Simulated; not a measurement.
Consider the formal exchange of groups at a C–O bond: `C[O][GeH2][O]C` + `CSBO` → `CSB(C)O` + `C[O][GeH2][OH]`.

Isolated molecules relaxed with PBE0-D4/def2-TZVP; ΔE leaves out vibrations. CBS: MP2 limit from def2 TZ/QZ plus the TZ coupled-cluster correction, frozen cores. DFT in def2-TZVPP. B3LYP here is the variant with VWN-RPA as its local correlation; programs differ in this. HSE06 is defined as in plane-wave codes. For Ge outer-core shells are correlated without core-valence functions, which leaves a few kJ/mol of doubt a bond. Scalar relativity is left out up to krypton. Each species was taken in one conformer, which may not be the lowest.

`C[O][GeH2][O]C`:

Cartesian coordinates in Å:
```
C 0.760 -0.542 1.869
O 0.910 0.565 1.009
Ge 1.027 0.274 -0.736
O -0.484 -0.452 -1.314
C -1.673 0.298 -1.214
H -0.178 -1.080 1.686
H 1.589 -1.255 1.771
H 0.750 -0.171 2.897
H 1.228 1.669 -1.340
H 2.096 -0.782 -1.042
H -1.935 0.517 -0.172
H -2.481 -0.291 -1.656
H -1.608 1.249 -1.758
```

`CSBO`:

Z-matrix (Å, degrees):
```
C
S 1 1.810
H 1 1.089 2 110.2
H 1 1.089 2 109.3 3 120.3
H 1 1.089 2 109.3 3 -120.3
B 2 1.792 1 102.3 3 0.2
O 6 1.356 2 117.9 1 180.0
H 6 1.201 2 120.0 1 -0.0
H 7 0.959 6 113.0 2 -180.0
```

`CSB(C)O`:

Cartesian coordinates in Å:
```
C 1.008 -1.096 -1.194
S 1.561 0.249 -0.123
B 0.039 0.804 0.701
C -1.366 0.163 0.447
O 0.140 1.833 1.589
H 0.564 -1.902 -0.612
H 1.890 -1.476 -1.708
H 0.294 -0.738 -1.935
H -1.651 0.223 -0.608
H -2.137 0.662 1.038
H -1.372 -0.900 0.706
H 1.030 2.179 1.698
```

`C[O][GeH2][OH]`:

Z-matrix (Å, degrees):
```
C
O 1 1.407
H 1 1.098 2 112.0
H 1 1.092 2 108.1 3 -118.9
H 1 1.099 2 112.4 3 122.1
Ge 2 1.776 1 119.4 3 -72.7
O 6 1.764 2 105.5 1 -162.4
H 6 1.545 2 107.2 1 -42.3
H 6 1.534 2 112.1 1 83.2
H 7 0.960 6 112.2 2 49.5
```

```
             level  ΔE (kJ/mol)  difference from CCSD(T)/CBS
       LDA (SPW92)       -100.9                         -0.8
            PBE-D4        -96.9                          3.2
           PBE0-D4       -100.0                          0.1
        r2SCANh-D4       -101.9                         -1.8
        r2SCAN0-D4       -102.9                         -2.8
          HSE06-D4        -99.9                          0.2
          PBE-QIDH       -102.0                         -1.9
              PBE0        -99.3                          0.8
             B3LYP        -91.0                          9.1
           LC-ωPBE       -100.0                          0.1
    MP2/def2-TZVPP       -102.4                         -2.3
SCS-MP2/def2-TZVPP        -94.9                          5.2
CCSD(T)/def2-TZVPP        -96.4                          3.7
    MP2/def2-QZVPP       -104.6                         -4.5
SCS-MP2/def2-QZVPP        -97.4                          2.7
     MP2/CBS(def2)       -106.2                         -6.1
       CCSD(T)/CBS       -100.1                            0
```

Largest T1 diagnostic among the species: 0.013.

From PBE to PBE0 (25 % exact exchange), in def2-TZVPP and without D4, ΔE moves by −3.3 kJ/mol. Leaving LDA and LC-ωPBE aside and taking each functional with its dispersion term where it has one, the values, not all of them listed here, spread over 13.5 kJ/mol, from r2SCAN0-D4 to BLYP-D4. LDA lies −4.9 kJ/mol from PBE without D4.

CCSD(T)/CBS has its own doubt, a few kJ/mol and more with outer-core shells, so smaller differences from it don't rank the levels.

Wall-clock times of runs on species here (9 to 13 atoms): HSE06-D4/def2-TZVPP single point, 1.8 s on 4 threads; PBE-D4/def2-TZVPP single point (4 runs), 1.4 to 5.5 s each on 2 to 4 threads; LC-wPBE/def2-TZVPP single point (3 runs), 2.3 to 6 s each on 2 to 4 threads; r2SCANh-D4/def2-TZVPP single point (4 runs), 2.6 to 11 s each on 2 to 4 threads; PBE0-D4/def2-TZVP relaxation (4 runs), 20 to 72 s each on 2 to 4 threads; PBE0-D4/def2-TZVP vibrational analysis (4 runs), 73 s to 7.5 min each on 2 to 4 threads. They ran on various Arm Neoverse processors (where recorded). Some hosts were shared, and the program was a development build.
